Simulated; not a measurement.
Kinetic energies: the exact non-interacting value of the Kohn-Sham orbitals and orbital-free approximations, as 100 (|E| - |E exact|)/|E exact|, negative where the magnitude is too small. Species: He [He]; Cr [Ar] 3d5 4s1; Si3+ [Ne] 3s1; Ra+ [Rn] 7s1. Method: non-relativistic Kohn-Sham, PBE, spin-polarised, spherical densities, point nucleus; computed with a radial shooting solver on a logarithmic mesh with Libxc functionals. Every spin shell is full or empty, so the densities are truly spherical. Functionals are evaluated on that one density, not self-consistently.

functional,He,Cr,Si3+,Ra+
exact (hartree),2.85595,1043.36,286.738,23093.1
Thomas-Fermi,-11.25,-6.70,-7.54,-4.46
TF + vW,+88.75,+46.72,+56.33,+29.82
TF + vW/9,-0.13,-0.77,-0.44,-0.65
LC94,-0.44,-0.02,+0.20,+0.04
Perdew 92,-0.11,-0.76,-0.43,-0.64
Pearson,-4.91,-1.36,-1.70,-0.79
LKT,+58.84,+25.85,+32.75,+15.36
DePristo-Kress,-0.41,-0.08,+0.12,-0.18
Ernzerhof,+3.08,-0.30,+0.32,-0.45

Timing: 4 timed runs behind this took 0.12 to 0.44 s of wall time each, on one thread (processor not recorded).
